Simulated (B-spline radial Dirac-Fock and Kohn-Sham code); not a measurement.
**Binding energies of Hs⁸⁺ at several levels of theory**

System: the Hs⁸⁺ ion, [Rn] 5f14 (predicted ground configuration).

The density-functional columns are spherical, spin-unpolarised Dirac-Kohn-Sham results without Breit or QED terms: −ε is minus the orbital energy of the initial state and ΔSCF the difference of two total energies. The reference in the last column comes from multi-electron Dirac-Fock with separately optimised hole states, Breit and Lamb-shift corrections added in first order. All numbers are from a radial atomic solver, in eV; a selection of levels is shown. The Kohn-Sham columns are given as differences from the reference. For the 1s level of heavy atoms much of the gap between ΔSCF and the reference is the Breit and QED part, -1318.6 eV here; for other levels the error of the functional can be larger.

| level | LDA −ε − DF | LDA ΔSCF − DF | Dirac-Fock |
| --- | --- | --- | --- |
| K | +309.1 | +1345.2 | 173148.6 |
| L1 | -176.1 | +31.0 | 34882.7 |
| L2 | -57.3 | +223.1 | 33825.1 |
| L3 | -162.2 | +26.8 | 25107.5 |
| M1 | -139.6 | -75.8 | 9413.1 |
| M2 | -103.8 | -33.4 | 8921.7 |
| M3 | -114.1 | -58.4 | 6817.0 |
| M4 | -87.0 | -19.4 | 6071.1 |
| M5 | -92.5 | -29.2 | 5698.4 |
| N1 | -87.3 | -58.4 | 2749.6 |
| N2 | -72.9 | -43.6 | 2515.1 |
| N3 | -71.7 | -46.4 | 1920.2 |
| N4 | -54.9 | -28.9 | 1558.0 |
| N5 | -54.6 | -29.5 | 1458.1 |
| N6 | -32.3 | -5.2 | 981.1 |
| N7 | -33.0 | -6.4 | 952.9 |
| O1 | -39.2 | -23.2 | 778.5 |
| O2 | -32.4 | -16.6 | 675.4 |
| O3 | -35.9 | -21.5 | 513.2 |
| O4 | -25.2 | -11.4 | 361.8 |
| O5 | -25.2 | -11.7 | 337.9 |
| O6 | -10.0 | +2.1 | 159.8 |
| O7 | -10.2 | +1.8 | 155.4 |
| P1 | -14.2 | -3.8 | 222.1 |
| P2 | -8.7 | +1.1 | 183.4 |
| P3 | -7.0 | +1.6 | 148.1 |

Values without a named source are computed, but for edge energies of neutral atoms, which are taken from tables.
